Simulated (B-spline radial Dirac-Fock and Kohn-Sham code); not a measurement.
**Scattering functions of Md²²⁺**

System: mendelevium as Md²²⁺, 1s2 2s2 2p6 3s2 3p6 3d10 4s2 4p6 4d10 4f14 5s2 5p6 5d10 6s1.

These are calculated numbers from a radial finite-basis atomic code; the model is configuration-average Dirac-Fock orbitals. f₀ is the Fourier transform of the spherical electron density, S the Waller-Hartree incoherent function, and s = sin θ/λ. The electron scattering factor follows from the Mott-Bethe formula f_e = 0.023934 Å⁻¹·(Z − f₀)/s².

```
s (Å⁻¹)      f₀       S  f_e (Å)
      0  79.000   0.000        –
   0.05  78.762   0.212  212.896
    0.1  78.058   0.827   54.910
   0.15  76.913   1.790   25.622
    0.2  75.369   3.022   15.336
   0.25  73.481   4.439   10.538
    0.3  71.310   5.963    7.895
   0.35  68.924   7.536    6.267
    0.4  66.388   9.118    5.178
   0.45  63.767  10.688    4.401
    0.5  61.118  12.239    3.818
    0.6  55.927  15.275    2.997
    0.7  51.104  18.220    2.437
    0.8  46.792  21.062    2.027
    0.9  43.025  23.785    1.713
      1  39.760  26.378    1.466
    1.1  36.919  28.826    1.268
    1.2  34.415  31.106    1.107
    1.4  30.127  35.120    0.865
    1.6  26.491  38.476    0.697
    1.8  23.355  41.375    0.574
      2  20.703  43.989    0.480
    2.5  16.121  49.753    0.325
      3  13.632  54.640    0.232
    3.5  11.961  58.591    0.174
      4  10.451  61.624    0.135
      5   7.757  65.822    0.089
      6   5.999  68.684    0.063
```

f₀ starts at the number of electrons, 79, and has fallen to half at s ≈ 1.01 Å⁻¹. The sum of ⟨r²⟩ over the electrons is 12.95 bohr². For an ion f_e diverges as s goes to zero, because of the net charge.
